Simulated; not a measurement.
All-electron atom: Ag2+ in [Kr] 4d8 5p1 (not the ground configuration).

Method: Dirac Kohn-Sham, PBEsol, spin-unpolarised, spherical densities, finite nucleus; open shells fill j = l - 1/2 first; Fermi nuclear charge, rms radius 4.5454 fm; computed with a radial shooting solver on a logarithmic mesh with Libxc functionals.

Energy parts (eV):
part                       energy
total                 -144572.341
kinetic                151287.447
electron-nucleus      -349412.091
Hartree                 57520.975
exchange-correlation    -3968.673

Orbitals (lengths in bohr, moments of r in powers of bohr):
orbital  occ.  eigenvalue (eV)      <r^4>
1s1/2       2        -25329.57  4.458e-06
2s1/2       2        -3754.125  0.0007913
2p1/2       2        -3491.394  0.0005152
2p3/2       4        -3316.228  0.0005939
3s1/2       2        -712.1456    0.03711
3p1/2       2        -607.6263    0.03674
3p3/2       4        -576.7032    0.04115
3d3/2       4        -391.5008    0.03727
3d5/2       6        -385.2697    0.03864
4s1/2       2        -123.7032      1.294
4p1/2       2         -90.5295      1.790
4p3/2       4         -85.2953      2.022
4d3/2       4         -34.4935      6.448
4d5/2       4         -33.8326      6.760
5p1/2       1         -16.6294      132.2
5p3/2       0         -16.1040      146.6

The highest occupied level is 5p1/2 at -16.629 eV. The density falls to 0.001 e/bohr^3 at r = 3.93 bohr. Summed over all electrons, <r^2> = 35.86 bohr^2, which gives a Langevin (diamagnetic) susceptibility term of -28.4 x 10^-6 cm^3/mol. The electron density at the nucleus is 1.455e+05 e/bohr^3.

Timing: the calculation behind this took 0.11 s on one thread (processor not recorded).
